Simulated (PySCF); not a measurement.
Choosing a molecule for a target property.

Each SMILES stands for a single optimised conformer of the isolated species, non-relativistic unless stated. Electronic properties by PySCF.

Dipoles, sizes and rotational constants follow the conformer. The torsions of the flexible species, by atom-mapped SMILES:
- `[CH3:1][CH2:2][C@H:3]([CH3:4])[Cl:5]`: C1–C2–C3–C4 -176°
- `[CH3:1][O:2][CH2:3][F:4]`: C1–O2–C3–F4 68°
- `[CH2:1]=[CH:2]/[CH:3]=[C:4](\[CH:5]=[CH2:6])[N:7]=[CH2:8]`: C1–C2–C3–C4 179°, C3–C4–C5–C6 -175°, C3–C4–N7–C8 -51°
- `[CH3:1][S+:2]([CH3:3])[BH2-:4][CH2:5][SiH3:6]`: C1–S2–B4–C5 71°, S2–B4–C5–Si6 177°

The conformers of `O=CN1BNBNB1` aren't listed.

(1) Wanted: electronic spatial extent ⟨r²⟩ about the centre of nuclear charge below 200 bohr² (B3LYP/def2-SVPD) and HOMO energy below -8.2 eV (B3LYP/def2-SVPD), at PBE0-D3(BJ)/def2-SVP geometries. Which candidate meets both?
A. `N#[N+]O` ([HN2O]+)
B. `CC[C@H](C)Cl` (C4H9Cl)
C. `C=C/C=C(\C=C)N=C` (C7H9N)
D. `COCF` (C2H5FO)
E. `C([SiH3])[BH2-][S+](C)C` (C3H13BSSi)

(2) Wanted: static isotropic polarisability below 20 au (B3LYP/def2-SVPD) and HOMO–LUMO gap above 8 eV (B3LYP/def2-SVPD), at PBE0-D3(BJ)/def2-SVP geometries. Which candidate meets both?
A. `C=C/C=C(\C=C)N=C` (C7H9N)
B. `CC[C@H](C)Cl` (C4H9Cl)
C. `O[N+]#N` ([HN2O]+)
D. `O=CN1BNBNB1` (CH6B3N3O)
E. `COCF` (C2H5FO)
F. `C[S+](C)[BH2-]C[SiH3]` (C3H13BSSi)

## Answers

(1) A. Computed values:
```csv
species,electronic spatial extent ⟨r²⟩ about the centre of nuclear charge,HOMO energy
N#[N+]O ([HN2O]+),111 bohr²,-18.82 eV
COCF (C2H5FO),283 bohr²,-8.26 eV
CC[C@H](C)Cl (C4H9Cl),645 bohr²,-8.06 eV
C=C/C=C(\C=C)N=C (C7H9N),1212 bohr²,-5.91 eV
C([SiH3])[BH2-][S+](C)C (C3H13BSSi),1523 bohr²,-7.47 eV
```

(2) C. Computed values:
```
                          species  static isotropic polarisability  HOMO–LUMO gap
                O[N+]#N ([HN2O]+)                          16.2 au        9.01 eV
                    COCF (C2H5FO)                          33.6 au        8.72 eV
            CC[C@H](C)Cl (C4H9Cl)                          66.0 au        8.45 eV
           O=CN1BNBNB1 (CH6B3N3O)                          76.3 au        6.35 eV
C[S+](C)[BH2-]C[SiH3] (C3H13BSSi)                         108.7 au        7.36 eV
         C=C/C=C(\C=C)N=C (C7H9N)                         113.3 au        4.09 eV
```

Cost: 6 timed runs behind this (TDDFT B3LYP/def2-SVPD; inputs of 4 to 19 atoms) took 5.7 s to 12 min of wall time each (median 79 s), on one thread of Intel Xeon at 2.5 GHz (where recorded). Some hosts were shared with other jobs, which can slow a run.
